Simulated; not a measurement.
A made-up structure of CH₄AlNS, singlet:

```xyz
8
angstrom
N 0.1522 0.2190 -1.3032
C -0.7623 0.7487 -0.5555
S -0.5305 1.3382 1.0679
Al 0.4199 -0.7221 0.8193
H 1.0968 0.4741 -0.9907
H -1.7910 0.6880 -0.9161
H -0.5800 -1.9257 0.9893
H -0.7181 2.3621 1.9431
```

It is relaxed with PBE-D4/def2-SVP and then PBE0-D4/def2-TZVP. Atoms count as bonded within 1.22 times the sum of their covalent radii (H–H: 0.88 Å). The end point is not checked to be a true minimum.

Problem. Does its bonding change? (A judgement: the text doesn't fix the answer.)

Solution. By the calculation: Yes. Formed: none; broken: C2–Al4, S3–Al4.

Where it ends: The first stage lowers the energy by 2.75 eV in 29 steps. It ends as CH₄AlNS ([AlH][NH][CH][SH]):
```json
{"atom": "N1", "x (Å)": "0.2870", "y (Å)": "0.2953", "z (Å)": "-0.3391"}
{"atom": "C2", "x (Å)": "-0.8742", "y (Å)": "0.6892", "z (Å)": "0.0490"}
{"atom": "S3", "x (Å)": "-1.3379", "y (Å)": "2.1782", "z (Å)": "0.7998"}
{"atom": "Al4", "x (Å)": "0.8111", "y (Å)": "-1.6609", "z (Å)": "0.0810"}
{"atom": "H5", "x (Å)": "1.0249", "y (Å)": "0.9906", "z (Å)": "-0.2776"}
{"atom": "H6", "x (Å)": "-1.6915", "y (Å)": "-0.0261", "z (Å)": "-0.0369"}
{"atom": "H7", "x (Å)": "-0.8146", "y (Å)": "-2.0283", "z (Å)": "-0.0394"}
{"atom": "H8", "x (Å)": "-0.1179", "y (Å)": "2.7443", "z (Å)": "0.8173"}
```

Labels in which every atom is bracketed show which atoms are joined, not bond orders.

For scale, one of the runs: PBE0-D4/def2-TZVP relaxation, 160 basis functions, launched by `dft run in.yaml --threads 2 --pin off --events-out ev --progress --plain --max-ram 4352MiB`. The run took about 50 s on 2 CPU threads of an Arm Neoverse V2 (shared host).
